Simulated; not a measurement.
Consider the hydrogenolysis of the Si–I bond: `CB(O)[SiH2]I` + H₂ → `CB(O)[SiH3]` + HI.

Program: an electronic-structure code. Geometries: PBE0-D4/def2-TZVP. ΔE: electronic, gas phase. CCSD(T)/CBS adds triple-zeta CCSD(T) − MP2 to the extrapolated MP2 energy (def2 sets, frozen cores). This one scheme is used for every species. DFT in def2-TZVPP. Elements past krypton have def2 core potentials. For I outer-core shells are correlated without core-valence functions, which leaves a few kJ/mol of doubt a bond. One conformer a species, not always the lowest.

`CB(O)[SiH2]I`:

Cartesian coordinates in Å:
```
C 1.353 -0.216 -0.932
B 0.475 0.245 0.273
O 1.003 1.116 1.168
Si -1.449 -0.401 0.482
I -2.766 0.909 -1.133
H 2.317 0.295 -0.970
H 0.829 -0.055 -1.880
H 1.533 -1.296 -0.876
H 0.416 1.360 1.888
H -2.037 -0.123 1.823
H -1.674 -1.834 0.158
```

H₂:

Z-matrix (Å, degrees):
```
H
H 1 0.746
```

`CB(O)[SiH3]`:

```xyz
11

C    -0.663    1.473   -0.363
B     0.149    0.145   -0.510
O     0.800   -0.071   -1.683
Si    0.246   -1.237    0.994
H    -1.716    1.257   -0.147
H    -0.303    2.051    0.495
H    -0.611    2.101   -1.255
H     1.281   -0.901   -1.717
H     1.089   -2.409    0.604
H    -1.106   -1.754    1.346
H     0.834   -0.654    2.234
```

HI:

Cartesian coordinates in Å:
```
I -0.590 -0.475 0.273
H 0.590 0.475 -0.273
```

| level | ΔE (kJ/mol) |
| --- | --- |
| PBE-D4 | 72.8 |
| r2SCAN-D4 | 73.6 |
| PBE0-D4 | 72.5 |
| ωB97X-V | 66.0 |
| MP2/def2-TZVPP | 79.1 |
| CCSD/def2-TZVPP | 59.1 |
| MP2/def2-QZVPP | 85.3 |
| CCSD/CBS(def2) | 70.0 |

Question: What does CCSD(T)/CBS give? (Estimate.)

Answer: Computed: +74.5 kJ/mol. The listed levels differ from it by -1.7, -0.9, -2.0, -8.5, 4.6, -15.4, 10.8, -4.5 kJ/mol.

Largest T1 diagnostic among the species: 0.013.

The D4 term adds +11.6 kJ/mol with B3LYP and +6.5 kJ/mol with PBE0; it sums over pairs of atoms, weighted by their polarisabilities, and B3LYP, whose exchange is more repulsive, gets the larger term. In def2-TZVPP, CCSD(T) changes the Hartree–Fock value by +11.2 kJ/mol (the triples alone add +4.5 kJ/mol) and MP2 changes it by +26.6 kJ/mol.

B3LYP here is the variant with VWN-RPA as its local correlation; programs differ in this.

CCSD(T)/CBS has its own doubt, a few kJ/mol and more with outer-core shells, so smaller differences from it don't rank the levels.

Wall-clock times of runs on species here (2 to 11 atoms): PBE-D4/def2-TZVPP single point (4 runs), 0.1 to 3.7 s each on 2 to 4 threads; CCSD(T)/def2-QZVPP single point (2 runs), 0.15 to 2.6 s each on 2 threads; r2SCAN-D4/def2-TZVPP single point (4 runs), 0.2 to 6 s each on 2 to 4 threads; PBE0-D4/def2-TZVP vibrational analysis (3 runs), 0.15 s to 3.1 min each on 2 threads; PBE0-D4/def2-TZVP relaxation (4 runs), 0.15 to 63 s each on 2 to 4 threads; CCSD(T)/def2-TZVPP single point (4 runs), 0.1 s to 4.9 min each on 2 to 4 threads. They ran on Intel Xeon Platinum 8259CL or Intel Xeon Platinum 8559C (where recorded). Some hosts were shared, so the times are rough. The program was a development build.
